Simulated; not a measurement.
# Nudged elastic band run: Cl₄F₂H₂OW

Input:

```yaml
crystal:
  periodic: [false, false, false]
  atoms:
    - { symbol: W, position_ang: [-0.127598, -0.052891, -0.247502] }
    - { symbol: O, position_ang: [-0.035583, 0.295835, 1.647114] }
    - { symbol: H, position_ang: [-0.810742, 0.232821, 2.241376] }
    - { symbol: Cl, position_ang: [2.154769, 0.077143, -0.398124] }
    - { symbol: Cl, position_ang: [-0.337849, 2.18474, -0.764496] }
    - { symbol: Cl, position_ang: [-2.427427, -0.272668, 0.193971] }
    - { symbol: F, position_ang: [0.079875, -1.902151, 0.075166] }
    - { symbol: Cl, position_ang: [-0.55316, -0.610102, -2.446205] }
    - { symbol: F, position_ang: [2.137055, 1.628041, 2.399338] }
    - { symbol: H, position_ang: [1.348559, 1.112833, 2.312761] }
basis:
  gaussian: { orbitals: def2-SVP }
hamiltonian:
  xc: pbe
neb:
  order_check: false
  images: 7
  f_tol: 0.03
  max_iterations: 60
  final_atoms:
    - { symbol: W, position_ang: [0.12326767, 0.40975703, -0.13471421] }
    - { symbol: O, position_ang: [0.57549516, -0.18273931, 2.17849524] }
    - { symbol: H, position_ang: [0.01206646, -0.94115158, 2.43338004] }
    - { symbol: Cl, position_ang: [2.36921026, -0.05294945, -0.34062889] }
    - { symbol: Cl, position_ang: [0.11009267, 2.25550605, -1.5977889] }
    - { symbol: Cl, position_ang: [-2.03310605, 0.71922728, 0.69160701] }
    - { symbol: F, position_ang: [-0.13398703, -1.44444689, 0.24986605] }
    - { symbol: Cl, position_ang: [-0.5446888, -0.53754518, -2.18506936] }
    - { symbol: F, position_ang: [0.60960186, 1.89821212, 0.96019373] }
    - { symbol: H, position_ang: [0.3399468, 0.56973094, 2.75805829] }
  initial_path:
    images:
      - { positions_ang: [[-0.127598, -0.052891, -0.247502], [-0.035583, 0.295835, 1.647114], [-0.810742, 0.232821, 2.241376], [2.154769, 0.077143, -0.398124], [-0.337849, 2.18474, -0.764496], [-2.427427, -0.272668, 0.193971], [0.079875, -1.902151, 0.075166], [-0.55316, -0.610102, -2.446205], [2.137055, 1.628041, 2.399338], [1.348559, 1.112833, 2.312761]] }
      - { positions_ang: [[-0.09758622, -0.05042693, -0.17863761], [-0.01813658, 0.2607352, 1.81257467], [-0.82489413, 0.14973789, 2.35255012], [2.21157963, 0.04961108, -0.30275791], [-0.25874379, 2.22304276, -0.61811216], [-2.41984857, -0.21777219, 0.16362095], [0.06070399, -1.89812754, 0.10340471], [-0.42765193, -0.52011952, -2.42281689], [1.95501729, 1.59303264, 1.93684987], [1.24745931, 1.1038876, 2.16672324]] }
      - { positions_ang: [[-0.06757444, -0.04796286, -0.10977321], [-0.00069016, 0.22563541, 1.97803535], [-0.83904627, 0.06665479, 2.46372425], [2.26839027, 0.02207917, -0.20739182], [-0.17963858, 2.26134551, -0.47172831], [-2.41227014, -0.16287639, 0.13327089], [0.04153298, -1.89410408, 0.13164342], [-0.30214386, -0.43013704, -2.39942879], [1.77297957, 1.55802428, 1.47436174], [1.14635963, 1.09494221, 2.02068549]] }
      - { positions_ang: [[-0.03756265, -0.04549879, -0.04090882], [0.01675626, 0.19053561, 2.14349602], [-0.8531984, -0.01642832, 2.57489837], [2.3252009, -0.00545275, -0.11202573], [-0.10053337, 2.29964827, -0.32534447], [-2.40469171, -0.10798058, 0.10292084], [0.02236197, -1.89008062, 0.15988213], [-0.17663579, -0.34015456, -2.37604068], [1.59094186, 1.52301592, 1.01187361], [1.04525994, 1.08599681, 1.87464773]] }
      - { positions_ang: [[-0.00755087, -0.04303472, 0.02795558], [0.03420268, 0.15543581, 2.30895669], [-0.86735054, -0.09951143, 2.68607249], [2.38201153, -0.03298466, -0.01665964], [-0.02142816, 2.33795102, -0.17896062], [-2.39711328, -0.05308477, 0.07257079], [0.00319096, -1.88605715, 0.18812083], [-0.05112772, -0.25017209, -2.35265258], [1.40890414, 1.48800756, 0.54938548], [0.94416026, 1.07705142, 1.72860998]] }
      - { positions_ang: [[0.02515376, 0.07016322, -0.01271187], [0.1695258, 0.07089203, 2.27634133], [-0.64749629, -0.30992146, 2.62289938], [2.37881121, -0.03797586, -0.09765195], [0.01145205, 2.31733978, -0.53366769], [-2.30611147, 0.13999324, 0.22732984], [-0.03110354, -1.77565459, 0.20355714], [-0.17451799, -0.32201536, -2.31075677], [1.20907857, 1.5905587, 0.65208754], [0.79310689, 0.9502213, 1.98597206]] }
      - { positions_ang: [[0.0578584, 0.18336116, -0.05337932], [0.30484892, -0.01365175, 2.24372597], [-0.42764204, -0.5203315, 2.55972626], [2.3756109, -0.04296706, -0.17864426], [0.04433226, 2.29672854, -0.88837476], [-2.21510966, 0.33307125, 0.3820889], [-0.06539803, -1.66525202, 0.21899344], [-0.29790826, -0.39385864, -2.26886097], [1.009253, 1.69310984, 0.75478961], [0.64205353, 0.82339118, 2.24333413]] }
      - { positions_ang: [[0.09056303, 0.2965591, -0.09404677], [0.44017204, -0.09819553, 2.2111106], [-0.20778779, -0.73074154, 2.49655315], [2.37241058, -0.04795826, -0.25963658], [0.07721246, 2.2761173, -1.24308183], [-2.12410786, 0.52614926, 0.53684795], [-0.09969253, -1.55484946, 0.23442975], [-0.42129853, -0.46570191, -2.22696516], [0.80942743, 1.79566098, 0.85749167], [0.49100016, 0.69656106, 2.50069621]] }
      - { positions_ang: [[0.12326767, 0.40975703, -0.13471421], [0.57549516, -0.18273931, 2.17849524], [0.01206646, -0.94115158, 2.43338004], [2.36921026, -0.05294945, -0.34062889], [0.11009267, 2.25550605, -1.5977889], [-2.03310605, 0.71922728, 0.69160701], [-0.13398703, -1.44444689, 0.24986605], [-0.5446888, -0.53754518, -2.18506936], [0.60960186, 1.89821212, 0.96019373], [0.3399468, 0.56973094, 2.75805829]] }
```

Command:

```bash
$ dft run input.yaml --threads 4 --pin off --max-ram 5120MiB --backend cpu --events-out ev --progress --plain --runs-dir out
```

Output, in part (warnings, iteration lines, the closing report on the highest movable image, with atoms numbered from 0):

```
NEB end point (image 0): max|allowed force component| = 2.122e-2 eV/Å (the criterion of neb.relax_end_points is 1.000e-2)
NEB end point (image 8): max|allowed force component| = 3.639e-3 eV/Å (the criterion of neb.relax_end_points is 1.000e-2)
NEB iter   1: max|band force component| = 9.598e0 eV/Å  barrier→ = 8.4615 eV  barrier← = 8.6494 eV  Δτ_max = 0.2000 Å  (960 SCF iters)
NEB iter   2: max|band force component| = 5.199e0 eV/Å  barrier→ = 4.4099 eV  barrier← = 4.5978 eV  Δτ_max = 0.2000 Å  (349 SCF iters)
NEB iter   3: max|band force component| = 2.381e0 eV/Å  barrier→ = 2.0635 eV  barrier← = 2.2513 eV  Δτ_max = 0.1985 Å  (299 SCF iters)
NEB iter   4: max|band force component| = 1.266e0 eV/Å  barrier→ = 1.1540 eV  barrier← = 1.3419 eV  Δτ_max = 0.1986 Å  (285 SCF iters)
NEB iter   5: max|band force component| = 7.312e-1 eV/Å  barrier→ = 0.7654 eV  barrier← = 0.9532 eV  Δτ_max = 0.1405 Å  (278 SCF iters)
NEB iter   6: max|band force component| = 4.235e-1 eV/Å  barrier→ = 0.7257 eV  barrier← = 0.9135 eV  CI = image 3  Δτ_max = 0.2000 Å  (259 SCF iters)
NEB iter   7: max|band force component| = 1.750e0 eV/Å  barrier→ = 0.9109 eV  barrier← = 1.0987 eV  CI = image 3  Δτ_max = 0.0994 Å  (263 SCF iters)
NEB iter   8: max|band force component| = 5.687e-1 eV/Å  barrier→ = 0.8497 eV  barrier← = 1.0376 eV  CI = image 3  Δτ_max = 0.0625 Å  (260 SCF iters)
NEB iter   9: max|band force component| = 1.537e-1 eV/Å  barrier→ = 0.8119 eV  barrier← = 0.9998 eV  CI = image 3  Δτ_max = 0.1123 Å  (239 SCF iters)
NEB iter  10: max|band force component| = 2.487e-1 eV/Å  barrier→ = 0.7845 eV  barrier← = 0.9724 eV  CI = image 3  Δτ_max = 0.0564 Å  (251 SCF iters)
NEB iter  11: max|band force component| = 1.538e-1 eV/Å  barrier→ = 0.7757 eV  barrier← = 0.9636 eV  CI = image 3  Δτ_max = 0.1129 Å  (240 SCF iters)
NEB iter  12: max|band force component| = 2.442e-1 eV/Å  barrier→ = 0.7596 eV  barrier← = 0.9475 eV  CI = image 3  Δτ_max = 0.0565 Å  (255 SCF iters)
NEB iter  13: max|band force component| = 2.550e-1 eV/Å  barrier→ = 0.7518 eV  barrier← = 0.9396 eV  CI = image 3  Δτ_max = 0.0563 Å  (237 SCF iters)
NEB iter  14: max|band force component| = 2.407e-1 eV/Å  barrier→ = 0.7437 eV  barrier← = 0.9316 eV  CI = image 3  Δτ_max = 0.0566 Å  (239 SCF iters)
NEB iter  15: max|band force component| = 1.872e-1 eV/Å  barrier→ = 0.7283 eV  barrier← = 0.9161 eV  CI = image 3  Δτ_max = 0.0566 Å  (240 SCF iters)
NEB iter  16: max|band force component| = 1.539e-1 eV/Å  barrier→ = 0.7104 eV  barrier← = 0.8983 eV  CI = image 3  Δτ_max = 0.0567 Å  (238 SCF iters)
NEB iter  17: max|band force component| = 1.652e-1 eV/Å  barrier→ = 0.6895 eV  barrier← = 0.8774 eV  CI = image 3  Δτ_max = 0.0569 Å  (246 SCF iters)
NEB iter  18: max|band force component| = 1.719e-1 eV/Å  barrier→ = 0.6666 eV  barrier← = 0.8544 eV  CI = image 3  Δτ_max = 0.0283 Å  (244 SCF iters)
NEB iter  19: max|band force component| = 1.743e-1 eV/Å  barrier→ = 0.6548 eV  barrier← = 0.8426 eV  CI = image 3  Δτ_max = 0.0282 Å  (242 SCF iters)
NEB iter  20: max|band force component| = 1.775e-1 eV/Å  barrier→ = 0.6429 eV  barrier← = 0.8308 eV  CI = image 3  Δτ_max = 0.0282 Å  (237 SCF iters)
NEB iter  21: max|band force component| = 1.760e-1 eV/Å  barrier→ = 0.6305 eV  barrier← = 0.8183 eV  CI = image 3  Δτ_max = 0.0564 Å  (238 SCF iters)
NEB iter  22: max|band force component| = 1.696e-1 eV/Å  barrier→ = 0.6054 eV  barrier← = 0.7933 eV  CI = image 3  Δτ_max = 0.1131 Å  (241 SCF iters)
NEB iter  23: max|band force component| = 1.815e-1 eV/Å  barrier→ = 0.5565 eV  barrier← = 0.7443 eV  CI = image 3  Δτ_max = 0.1134 Å  (253 SCF iters)
NEB iter  24: max|band force component| = 2.010e-1 eV/Å  barrier→ = 0.5110 eV  barrier← = 0.6989 eV  CI = image 3  Δτ_max = 0.1136 Å  (248 SCF iters)
NEB iter  25: max|band force component| = 1.897e-1 eV/Å  barrier→ = 0.4718 eV  barrier← = 0.6597 eV  CI = image 3  Δτ_max = 0.1135 Å  (256 SCF iters)
NEB iter  26: max|band force component| = 1.419e-1 eV/Å  barrier→ = 0.4416 eV  barrier← = 0.6295 eV  CI = image 3  Δτ_max = 0.1135 Å  (238 SCF iters)
NEB iter  27: max|band force component| = 1.658e-1 eV/Å  barrier→ = 0.4262 eV  barrier← = 0.6140 eV  CI = image 3  Δτ_max = 0.0989 Å  (239 SCF iters)
NEB iter  28: max|band force component| = 3.216e-1 eV/Å  barrier→ = 0.4348 eV  barrier← = 0.6226 eV  CI = image 3  Δτ_max = 0.0494 Å  (242 SCF iters)
NEB iter  29: max|band force component| = 2.180e-1 eV/Å  barrier→ = 0.4277 eV  barrier← = 0.6155 eV  CI = image 3  Δτ_max = 0.0494 Å  (238 SCF iters)
NEB iter  30: max|band force component| = 1.088e-1 eV/Å  barrier→ = 0.4259 eV  barrier← = 0.6138 eV  CI = image 3  Δτ_max = 0.0981 Å  (242 SCF iters)
NEB iter  31: max|band force component| = 7.564e-2 eV/Å  barrier→ = 0.4250 eV  barrier← = 0.6128 eV  CI = image 3  Δτ_max = 0.0982 Å  (237 SCF iters)
NEB iter  32: max|band force component| = 9.465e-2 eV/Å  barrier→ = 0.4246 eV  barrier← = 0.6124 eV  CI = image 3  Δτ_max = 0.0486 Å  (239 SCF iters)
NEB iter  33: max|band force component| = 5.667e-2 eV/Å  barrier→ = 0.4246 eV  barrier← = 0.6124 eV  CI = image 3  Δτ_max = 0.0331 Å  (244 SCF iters)
NEB iter  34: max|band force component| = 6.103e-2 eV/Å  barrier→ = 0.4246 eV  barrier← = 0.6124 eV  CI = image 3  Δτ_max = 0.0165 Å  (241 SCF iters)
NEB iter  35: max|band force component| = 2.175e-2 eV/Å  barrier→ = 0.4246 eV  barrier← = 0.6124 eV  CI = image 3  Δτ_max = 0.0000 Å  (488 SCF iters)
Total energy: -59388.23058998 eV, -2182.4772193932 hartree
Atom 0 at     0.109802     0.208886    -0.023849 Å, force    -0.000142    -0.000143     0.000483 eV/Å
Atom 1 at     0.375245    -0.168742     1.991153 Å, force     0.003076    -0.002290     0.000195 eV/Å
Atom 2 at    -0.130370    -0.908703     2.379159 Å, force    -0.001136     0.000424    -0.000353 eV/Å
Atom 3 at     2.387380    -0.129974    -0.168861 Å, force    -0.000379    -0.000022     0.000918 eV/Å
Atom 4 at     0.305150     2.169197    -1.282819 Å, force    -0.001168     0.000834    -0.000288 eV/Å
Atom 5 at    -2.076780     0.788597     0.506321 Å, force     0.000730     0.001056    -0.000167 eV/Å
Atom 6 at    -0.319104    -1.635938     0.252214 Å, force    -0.000612     0.000634    -0.000244 eV/Å
Atom 7 at    -0.351521    -0.623955    -2.155992 Å, force     0.000686    -0.000614    -0.000034 eV/Å
Atom 8 at     0.615838     1.902925     1.398686 Å, force    -0.001363    -0.002499     0.000115 eV/Å
Atom 9 at     0.512259     1.091306     2.117387 Å, force     0.000307     0.002621    -0.000625 eV/Å
Dipole moment:    -0.039442    -0.159842     0.524497 e Å
```

It converged. A structure lower than the first end lies on the path between it and the top, so the climb from that side starts below the end, which may itself be a saddle point or a shallow side well. A vibrational analysis at the climbing image gives one clearly imaginary mode, 367i cm⁻¹: a first-order saddle point. The orbitals stay closed-shell, which can raise the energy where a bond breaks towards radicals; this wasn't checked here.

Final band (atoms are numbered from 1 in the order of the input):

```csv
image,path coordinate (Å),energy (kJ/mol),F9–H10 (Å),W1–F9 (Å),O2–H10 (Å)
0,0.00,0.0,0.95,3.87,1.74
1,1.47,-0.5,0.94,3.85,1.75
2,2.93,8.3,0.95,3.53,1.68
3,4.40,41.0,1.09,2.27,1.27
4,4.67,29.7,1.31,2.14,1.09
5,4.94,4.1,1.56,2.02,1.01
6,5.21,-12.2,1.83,1.95,0.98
7,5.47,-17.6,2.10,1.92,0.98
8,5.74,-18.1,2.25,1.91,0.98
```

The run took 12 min on 4 threads of Arm Neoverse V2, with other jobs on the host, peak memory 0.3 GiB.
